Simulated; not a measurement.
Program: an electronic-structure code.

The input (input.yaml):

```yaml
accuracy: low
crystal:
  lattice:
    - [8.051748, 0.0, 0.0]
    - [0.0, 8.051748, 0.0]
    - [0.0, 0.0, 8.051748]
  atoms:
    - { symbol: C, position: [0.75463633, 0.5960827, 0.53356051] }
    - { symbol: C, position: [0.76060754, 0.65831993, 0.70445879] }
    - { symbol: "N", position: [0.75830598, 0.72194748, 0.83477323] }
    - { symbol: H, position: [0.73242655, 0.46013019, 0.52754975] }
    - { symbol: H, position: [0.64701379, 0.6651099, 0.48575441] }
    - { symbol: H, position: [0.86950339, 0.62927346, 0.46739896] }
    - { symbol: C, position: [0.77500755, 0.06373945, 0.5089547] }
    - { symbol: C, position: [0.6462369, -0.0155725, 0.4153248] }
    - { symbol: "N", position: [0.55151744, -0.05955878, 0.31907882] }
    - { symbol: H, position: [0.75521884, 0.19754625, 0.52357491] }
    - { symbol: H, position: [0.79723034, -0.00119698, 0.62445871] }
    - { symbol: H, position: [0.8938223, 0.05630494, 0.43947111] }
    - { symbol: C, position: [0.33623115, 0.5623175, 0.30933262] }
    - { symbol: C, position: [0.22774305, 0.61033463, 0.44440917] }
    - { symbol: "N", position: [0.13603498, 0.62614799, 0.55285717] }
    - { symbol: H, position: [0.41135076, 0.46359024, 0.3587495] }
    - { symbol: H, position: [0.25936987, 0.52598989, 0.20331584] }
    - { symbol: H, position: [0.40934495, 0.66834928, 0.27108312] }
    - { symbol: C, position: [0.10089495, 0.92969886, 0.10755941] }
    - { symbol: C, position: [0.20766032, 1.06986258, 0.15195969] }
    - { symbol: "N", position: [0.28847872, 1.19091555, 0.16722253] }
    - { symbol: H, position: [0.0033775, 0.97127197, 0.02283491] }
    - { symbol: H, position: [0.16974536, 0.83511828, 0.04112269] }
    - { symbol: H, position: [0.04540936, 0.88484063, 0.22444258] }
    - { symbol: C, position: [0.13903821, 0.42608196, 0.87739104] }
    - { symbol: C, position: [0.12033082, 0.2836362, 0.76771097] }
    - { symbol: "N", position: [0.1010802, 0.16891214, 0.68687964] }
    - { symbol: H, position: [0.2686317, 0.45504159, 0.86933878] }
    - { symbol: H, position: [0.07477619, 0.53484712, 0.83220694] }
    - { symbol: H, position: [0.11469491, 0.3972967, 1.00629261] }
    - { symbol: C, position: [0.66467474, 0.29581187, 0.96595368] }
    - { symbol: C, position: [0.59430267, 0.29625124, 0.80198082] }
    - { symbol: "N", position: [0.52519931, 0.29522243, 0.67142367] }
    - { symbol: H, position: [0.72673473, 0.41938307, 1.00196471] }
    - { symbol: H, position: [0.57169817, 0.26319052, 1.06297456] }
    - { symbol: H, position: [0.77862531, 0.20418928, 0.96541633] }
basis:
  ecutwfc: 420.0
kpoints:
  mp_grid: { grid: [1, 1, 1] }
hamiltonian:
  xc: pbe
  dispersion: d3bj
scf:
  occupations: { method: fermi_dirac, width: 0.05 }
  lower_state_search: "off"
  max_iter: 66
md:
  timestep: 0.5
  n_steps: 25
  ensemble: nvt_langevin
  initial_velocities: maxwell_boltzmann
  seed: 923303
  friction: 0.05
```

Launched with:

```bash
$ dft run input.yaml --threads 1 --pin off --max-ram 3072MiB --backend cpu --events-out ev --progress --plain --runs-dir out
```

Q: What happens when this is run?

A: The input was rejected before any iteration.

```
Error: invalid value for `md.temperature`: is required — the nvt_* ensembles, npt_langevin and the maxwell_boltzmann velocity draw need a target temperature in K
```

Cost: the PBE-D3(BJ) dynamics run behind this (36 atoms in its input) lasted 0.02 s of wall time on one thread of Arm Neoverse V1. The host was shared, so the time is rough. The program was a development build.
